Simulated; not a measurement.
The numbers below are computed, except where a source is named.
Coulomb parameter of the 5f shell of the plutonium ion Pu+ in the model configuration [Rn] 5f4.5 6d1.5 7s1, as a second difference U = [E(n + 1) + E(n - 1) - 2 E(n)] / (1)^2 with all orbitals relaxed. "Bare": the charge of the atom changes with n. "Screened": the 6d shell takes up the change at fixed total charge, which measures U(5f,5f) + U(6d,6d) - 2 U(5f,6d). Code: a radial shooting solver on a logarithmic mesh with Libxc functionals. Model: scalar-relativistic Kohn-Sham, BLYP, spin-unpolarised, spherical densities, finite nucleus; Fermi nuclear charge, rms radius 5.8948 fm. Estimate both.

Answer. U(bare) = 11.630 eV, U(screened by 6d) = 2.524 eV, against the Slater integral F0(5f,5f) = 19.159 eV with frozen orbitals.

Time and hardware: 5 timed runs behind this took 0.2 to 0.22 s of wall time each (median 0.21 s), on one thread (processor not recorded).
